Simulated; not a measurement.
Worked example: the barrier

An elementary step of CH5BClN, closed shell (CH₅BClN ([CH3][B]([NH2])[Cl]) → CH₄BN ([CH3][B][NH]) + HCl; bonds formed: Cl2–H4; bonds broken: B1–Cl2, N3–H4). “Start” is the structure reached by relaxing down from the saddle towards the reactants; PBE0-D4/def2-TZVP structures. The saddle:

```
9
angstrom
B -0.3028 0.1895 0.0884
Cl 0.4104 -1.1825 -2.1276
N -1.3384 0.3442 -0.6728
H -0.8174 -0.3426 -1.6079
C 0.8540 0.0721 1.0608
H -2.2330 0.7950 -0.6432
H 1.7576 0.5001 0.6226
H 1.0454 -0.9779 1.2896
H 0.6242 0.6022 1.9902
```

Basis: def2-TZVPP and def2-QZVPP; cores frozen in the correlated methods.

Energies in eV:

| quantity | saddle | start |
| --- | --- | --- |
| Hartree–Fock, triple zeta (X = 3) | -15768.22241 | -15771.26029 |
| Hartree–Fock, quadruple zeta (X = 4) | -15768.73239 | -15771.76126 |
| MP2 correlation, X = 3 | -18.73680 | -18.51744 |
| MP2 correlation, X = 4 | -20.19356 | -19.94779 |
| CCSD(T) correlation, X = 3 | -20.62013 | -20.42481 |

Question: Work out the barrier at the basis limit: extrapolate Hartree–Fock as E(X) = E∞ + A exp(−7.88 √X) and the MP2 correlation as E(X) = E∞ + B X^−2.97 (the exponents that Neese and Valeev fitted for def2-TZVPP and QZVPP), then add CCSD(T) − MP2 in triple zeta.

Answer: Each step is linear, so take the differences first (saddle − start): Hartree–Fock 3.03788 (X = 3) and 3.02887 (X = 4); MP2 correlation -0.21936 and -0.24577; CCSD(T) correlation -0.19532.
Two points give E∞ = E(4) + w [E(4) − E(3)], with w = 1/(exp(7.88 (2 − √3)) − 1) = 0.1377 for Hartree–Fock and w = 1/((4/3)^2.97 − 1) = 0.7407 for the correlation.
Hartree–Fock: 3.02887 + 0.1377 × (-0.00901) = 3.0276 eV.
MP2 correlation: -0.24577 + 0.7407 × (-0.02641) = -0.2653 eV.
CCSD(T) − MP2: -0.19532 − (-0.21936) = 0.0240 eV.
Sum: 3.0276 + (-0.2653) + 0.0240 = 2.7863 eV, or 64.25 kcal/mol. Plain CCSD(T) in triple zeta gives 2.8426 eV, so the larger basis shifts the result by -0.0563 eV.

No T1 diagnostic of these runs exceeds 0.015.

Labels in which every atom is bracketed show which atoms are joined, not bond orders.

For scale, one of the runs: CCSD(T)/def2-TZVPP, 205 basis functions, launched by `dft run in.yaml --threads 4 --pin off --events-out ev --progress --plain --max-ram 9574MiB`. Time: 49 s of wall clock on 4 CPU threads of an Arm Neoverse V1; the host was shared. Peak host memory: 2.7 GiB.
